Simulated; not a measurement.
Cartesian coordinates in Å:
```
C -0.739 -0.457 -2.425
O -1.324 -0.779 -1.181
Si -0.609 -0.655 0.269
F -1.676 -1.201 1.313
Se -0.041 1.488 0.664
C 1.218 1.101 2.116
H 0.089 -1.135 -2.658
H -1.506 -0.564 -3.193
H -0.365 0.572 -2.437
H 0.593 -1.513 0.411
H 0.676 0.911 3.039
H 1.842 0.248 1.855
H 1.842 1.985 2.226
```

The species carries charge 0 and has multiplicity 1.

Problem. List the ωB97M-V/def2-TZVPP orbital energies in eV. (An estimate is asked.)

Solution. The calculation gave: Occupied: -12367.97, -1808.56, -1588.27, -1423.03, -1423.00, -1422.96, -677.39, -526.45, -283.03, -282.37, -217.71, -160.67, -160.55, -160.40, -149.41, -103.56, -103.54, -103.51, -60.57, -60.55, -60.42, -60.33, -60.32, -35.99, -31.57, -24.03, -22.38, -20.62, -18.08, -16.42, -15.95, -15.74, -15.14, -14.98, -14.67, -14.50, -13.52, -12.48, -11.67, -11.45, -10.31, -9.07. Lowest empty: 1.57, 2.45, 2.81, 3.19, 3.43, 3.58, 4.49, 4.55.

Wall time of a run on this molecule (13 atoms): wB97M-V/def2-TZVPP single point, 9 s. It ran on one NVIDIA H100 GPU, with 2 threads of AMD EPYC 7R13. The host and GPU were shared with other jobs. The program was a development build.
